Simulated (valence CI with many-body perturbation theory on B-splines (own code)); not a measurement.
# Fl109+: electric-dipole lines

Computed by valence CI with perturbative core correlation (CI+MBPT): three valence electrons over a frozen Dirac-Fock core [He], a basis of 11 s, 11 p, 10 d, 8 f, 5 g, 2 h functions for each j, with the one-electron correlation potential Σ1 (screened to all orders), the two-electron term Σ2, the three-electron term Σ3, Breit, model QED; selected single and double excitations, second order for the rest, scaled by the run's own slope (own B-spline code, finite nucleus).

No measured spectrum was set against this ion. As an estimate, large intervals hold to a few tenths of a per cent, small ones and those within an open d or f shell to about a per cent. The start configuration was taken from a lighter ion of the sequence.

Lines 151 to 200 of 600 in falling wavelength, among levels below 51768 eV, chosen from the strongest by gf and those to the six lowest levels. Wavelengths and rates use the calculated energies. Electric multipoles are in the length gauge, E1 and E2 with the static RPA response of the core. Weak lines are less certain than strong ones. Lines between different terms over intervals too small for the method are left out, as are lines whose strength nearly cancels. The highest levels of a list are the least certain.

Levels are named by their leading jj configuration (3d3/2^4 stands for four electrons in 3d with j = 3/2), which in mixed levels can hold well under half, so a name can repeat and another be missing. Letters in brackets count levels of one name in rising energy.

```csv
λ vac (nm),Upper,Lower,A (s⁻¹),log gf,Branch %
0.4973,(2s 2p1/2 6p1/2) J=3/2,(2s 2p1/2 5s) J=1/2 [b],2.26e+13,-0.47,2.3
0.4964,(2p1/2^2 6p1/2) J=1/2,(2p1/2^2 5s) J=1/2,5.04e+13,-0.43,5.4
0.4957,(2s 2p1/2 6p1/2) J=1/2 [a],(2s 2p1/2 5s) J=1/2 [a],5.03e+13,-0.43,6.2
0.4957,(2s 2p1/2 6p1/2) J=3/2,(2s 2p1/2 5s) J=3/2,2.85e+13,-0.38,3.0
0.4949,(2s^2 6p1/2) J=1/2,(2s^2 5s) J=1/2,5.10e+13,-0.43,9.5
0.4943,(2s 2p1/2 6p1/2) J=1/2 [b],(2s 2p1/2 5s) J=3/2,4.44e+13,-0.49,6.6
0.3923,(2s 2p1/2 5p1/2) J=3/2,(2s 2p1/2 4d3/2) J=3/2 [b],2.62e+13,-0.62,1.7
0.3916,(2p1/2^2 5p1/2) J=1/2,(2p1/2^2 4d3/2) J=3/2,1.18e+14,-0.27,5.9
0.3914,(2s 2p1/2 5p1/2) J=1/2 [a],(2s 2p1/2 4d3/2) J=3/2 [a],1.17e+14,-0.27,9.4
0.3913,(2s 2p1/2 5p1/2) J=3/2,(2s 2p1/2 4d3/2) J=5/2,8.86e+13,-0.09,5.7
0.3912,(2s^2 5p1/2) J=1/2,(2s^2 4d3/2) J=3/2,1.18e+14,-0.27,14.7
0.3906,(2s 2p1/2 5p1/2) J=1/2 [b],(2s 2p1/2 4d3/2) J=3/2 [b],6.58e+13,-0.52,6.0
0.3904,(2s 2p1/2 5s) J=3/2,(2s 2p1/2 4p3/2) J=3/2 [b],4.67e+13,-0.37,4.4
0.3903,(2p1/2^2 5s) J=1/2,(2p1/2^2 4p3/2) J=3/2,2.08e+14,-0.02,20.8
0.3901,(2s 2p1/2 5s) J=3/2,(2s 2p1/2 4p3/2) J=5/2,1.58e+14,0.16,14.8
0.3900,(2s 2p1/2 5s) J=1/2 [a],(2s 2p1/2 4p3/2) J=3/2 [a],2.10e+14,-0.02,20.2
0.3898,(2s^2 5s) J=1/2,(2s^2 4p3/2) J=3/2,2.12e+14,-0.02,19.5
0.3895,(2s 2p1/2 5s) J=1/2 [b],(2s 2p1/2 4p3/2) J=1/2,9.22e+13,-0.38,9.2
0.3894,(2s 2p1/2 5s) J=1/2 [b],(2s 2p1/2 4p3/2) J=3/2 [b],1.18e+14,-0.27,11.7
0.3428,(2s 2p1/2 5p3/2) J=3/2 [b],(2s 2p1/2 4d5/2) J=5/2 [b],3.76e+13,-0.58,6.3
0.3427,(2p1/2^2 5p3/2) J=3/2,(2p1/2^2 4d5/2) J=5/2,4.47e+13,-0.50,7.0
0.3427,(2s^2 5p3/2) J=3/2,(2s^2 4d5/2) J=5/2,4.49e+13,-0.50,19.9
0.3426,(2s 2p1/2 5p3/2) J=3/2 [a],(2s 2p1/2 4d5/2) J=5/2 [a],4.45e+13,-0.50,10.8
0.3423,(2s 2p1/2 5p3/2) J=5/2,(2s 2p1/2 4d5/2) J=7/2,3.97e+13,-0.38,18.8
0.3330,(2p1/2^2 5g7/2) J=7/2,(2p1/2^2 4f7/2) J=7/2,2.16e+13,-0.54,3.2
0.3330,(2s 2p1/2 5g7/2) J=7/2 [b],(2s 2p1/2 4f7/2) J=7/2 [b],1.85e+13,-0.61,2.2
0.3329,(2s 2p1/2 5g7/2) J=7/2 [a],(2s 2p1/2 4f7/2) J=7/2 [a],2.16e+13,-0.54,3.1
0.3329,(2s^2 5g7/2) J=7/2,(2s^2 4f7/2) J=7/2,2.16e+13,-0.54,3.2
0.3328,(2s 2p1/2 5g7/2) J=9/2,(2s 2p1/2 4f7/2) J=9/2,2.06e+13,-0.47,3.1
0.3327,(2p1/2^2 5d5/2) J=5/2,(2p1/2 2p3/2 3p1/2) J=3/2 [b],3.54e+13,-0.45,1.4
0.3312,(2s 2p1/2 3d3/2) J=3/2 [b],(2s 2p1/2 3p1/2) J=1/2 [b],7.17e+13,-0.33,0.5
0.3306,(2p1/2 2p3/2 3d3/2) J=3/2 [b],(2p1/2 2p3/2 3p1/2) J=3/2 [b],7.14e+13,-0.33,0.5
0.3305,(2s 2p1/2 3d3/2) J=1/2,(2s 2p1/2 3p1/2) J=1/2 [b],9.80e+13,-0.49,0.6
0.3302,(2p1/2 2p3/2 3d3/2) J=5/2 [b],(2p1/2 2p3/2 3p1/2) J=3/2 [b],4.75e+13,-0.33,0.3
0.3292,(2s 2p1/2 5g9/2) J=7/2,(2s 2p1/2 4f7/2) J=5/2,5.82e+14,0.88,90.5
0.3291,(2s 2p1/2 5g9/2) J=9/2 [b],(2s 2p1/2 4f7/2) J=7/2 [b],5.89e+14,0.98,91.7
0.3291,(2s 2p1/2 5g9/2) J=7/2,(2s 2p1/2 4f7/2) J=7/2 [b],3.85e+13,-0.30,6.0
0.3291,(2p1/2^2 5g9/2) J=9/2,(2p1/2^2 4f7/2) J=7/2,6.21e+14,1.00,96.5
0.3291,(2s 2p1/2 5g9/2) J=9/2 [a],(2s 2p1/2 4f7/2) J=7/2 [a],6.20e+14,1.00,96.5
0.3290,(2s^2 5g9/2) J=9/2,(2s^2 4f7/2) J=7/2,6.20e+14,1.00,96.5
0.3289,(2s 2p1/2 5g9/2) J=11/2,(2s 2p1/2 4f7/2) J=9/2,6.20e+14,1.08,96.5
0.3289,(2s 2p1/2 5g9/2) J=9/2 [b],(2s 2p1/2 4f7/2) J=9/2,3.08e+13,-0.30,4.8
0.3286,(2p1/2 2p3/2 3d3/2) J=1/2 [b],(2p1/2 2p3/2 3p1/2) J=3/2 [b],8.10e+13,-0.58,0.6
0.3262,(2p1/2^2 5f5/2) J=5/2,(2p1/2^2 4d5/2) J=5/2,2.58e+13,-0.61,2.2
0.3259,(2s 2p1/2 5f5/2) J=5/2 [a],(2s 2p1/2 4d5/2) J=5/2 [a],2.56e+13,-0.61,2.2
0.3257,(2s 2p1/2 5f5/2) J=7/2,(2s 2p1/2 4d5/2) J=7/2,2.38e+13,-0.52,2.2
0.3257,(2s^2 5f5/2) J=5/2,(2s^2 4d5/2) J=5/2,2.57e+13,-0.61,2.2
0.3254,(2s 2p1/2 3p3/2) J=3/2 [b],(2s 2p1/2 3s) J=1/2 [b],9.17e+13,-0.23,8.5
0.3250,(2p1/2 2p3/2 3p3/2) J=3/2 [a],(2p1/2 2p3/2 3s) J=3/2 [b],1.11e+14,-0.15,5.0
0.3249,(2s 2p1/2 3p3/2) J=1/2,(2s 2p1/2 3s) J=1/2 [b],1.34e+14,-0.37,6.5
```

Q: How does gf follow from A for the line at 0.3913 nm?

A: gf = 1.4992 × (2J+1)_upper × A / σ², with σ = 25553696 cm⁻¹ and 2J+1 = 4: gf = 0.813.

The run behind this took 2.1 min (wall time) on one thread of Arm Neoverse V1. The host was shared with other jobs.
